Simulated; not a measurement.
Reaction (redistribution): `[NH2][Al]([NH2])[Cl]` + `C[CH]([AlH2])CCl` → `[NH2][Al]([Cl])[Cl]` + `C[CH]([AlH2])CN`

Calculated with an electronic-structure code (gas phase, PBE0-D4/def2-TZVP geometries, no zero-point term in ΔE). CBS: MP2 limit from def2 TZ/QZ plus the TZ coupled-cluster correction, frozen cores. DFT in def2-TZVPP. B3LYP here is the variant with VWN-RPA as its local correlation; programs differ in this. Each species was taken in one conformer, which may not be the lowest.

| level | ΔE (kJ/mol) |
| --- | --- |
| PBE0 | -52.5 |
| B3LYP | -47.0 |
| MP2/def2-TZVPP | -49.5 |
| CCSD/def2-TZVPP | -52.5 |
| MP2/def2-QZVPP | -48.0 |
| HF/CBS(def2) | -56.3 |
| MP2/CBS(def2) | -47.5 |
| CCSD/CBS(def2) | -50.6 |

(1) What does CCSD(T)/CBS give? (Best estimate.)

Largest T1 diagnostic among the species: 0.010.

Results:

(1) The program gave: -49.2 kJ/mol. The listed levels differ from it by -3.3, 2.2, -0.3, -3.3, 1.2, -7.1, 1.7, -1.4 kJ/mol.

In def2-TZVPP, CCSD(T) changes the Hartree–Fock value by +6.4 kJ/mol (the triples alone add +1.4 kJ/mol) and MP2 changes it by +8.0 kJ/mol. From PBE to PBE0 (25 % exact exchange), in def2-TZVPP and without D4, ΔE moves by −4.0 kJ/mol.

CCSD(T)/CBS has its own doubt, a few kJ/mol and more with outer-core shells, so smaller differences from it don't rank the levels.

Wall times of runs on species here (6 to 15 atoms): PBE0-D4/def2-TZVPP single point (4 runs), 1.9 to 4.2 s each; MP2/def2-QZVPP single point (4 runs), 9.5 to 47 s each; PBE0-D4/def2-TZVP vibrational analysis (2 runs), 55 to 64 s each; CCSD(T)/def2-TZVPP single point (4 runs), 22 s to 14 min each. They ran on 2 to 4 threads of Arm Neoverse V1 (where recorded). Some hosts were shared with other jobs. The program was a development build.
